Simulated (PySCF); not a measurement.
All values are calculated (PySCF): PBE0/pcSseg-1 with gauge-including orbitals, structure optimised with GFN2-xTB. No solvent, a single conformation, non-relativistic Hamiltonian, fast rotation and ring inversion assumed for equivalent nuclei.

Chemical shifts δ = σref − σ; ¹H and ¹³C against TMS, all at this level. Acid and N–H amide carbonyl carbons lie up to 10 ppm further downfield in solution (hydrogen bonding). Shifts are as computed. Against solution values, carbons near 30 ppm lie about +3 ppm off and those near 130 ppm about +5 ppm. Of 1309 compounds with measured shifts, 239 miss one by over three times the rms of a fit or turn the order of signals round; such compounds aren't used in these exercises. OH and NH positions are gas-phase values without hydrogen bonding to other molecules.

Task: Order these molecules by the shift of their most shielded carbon-bound hydrogen, lowest δ first.
A. COC[SiH]([SiH3])[SiH3]
B. CCCO[SiH2]O[SiH3]
C. C/C(C=O)=N/CO[SiH3]
D. C[C@H]1O[SiH2]CNC1=O

Result: B (1.08 ppm, hydrogen on a methyl carbon), D (1.47 ppm, hydrogen on a methyl carbon), C (2.13 ppm, hydrogen on a methyl carbon), A (3.25 ppm, hydrogen on an sp3 CH2 bonded to O and Si).

Task: Order these molecules by the shift of their most shielded carbon, lowest δ first.
A. C=C(O[SiH3])C(=O)NC
B. CCCO[SiH2]O[SiH3]
C. C[C@H]1O[SiH2]CNC1=O
D. COC[SiH]([SiH3])[SiH3]

Result: B (13.3 ppm, methyl carbon), C (22.1 ppm, methyl carbon), A (26.2 ppm, methyl carbon bonded to N), D (63.4 ppm, sp3 CH2 bonded to O and Si).

Task: How many ¹³C and ¹H signals does each give (equivalence by symmetry and fast rotation, but not about amide C–N or C=N bonds)? `C/C(C=O)=N/CO[SiH3]`, `C=C(O[SiH3])C(=O)NC`, `CCCO[SiH2]O[SiH3]`, `COC[SiH]([SiH3])[SiH3]`, `C[C@H]1O[SiH2]CNC1=O`

Result: C/C(C=O)=N/CO[SiH3]: 4 C, 4 H; C=C(O[SiH3])C(=O)NC: 4 C, 5 H; CCCO[SiH2]O[SiH3]: 3 C, 5 H; COC[SiH]([SiH3])[SiH3]: 2 C, 4 H; C[C@H]1O[SiH2]CNC1=O: 4 C, 7 H.

Run times: 5 timed runs behind this (PBE0/pcSseg-1 NMR shielding; inputs of 17 to 19 atoms) took 26 to 73 s of wall time each (median 41 s), on one thread of various Arm Neoverse processors. The hosts were shared, so the times are rough.
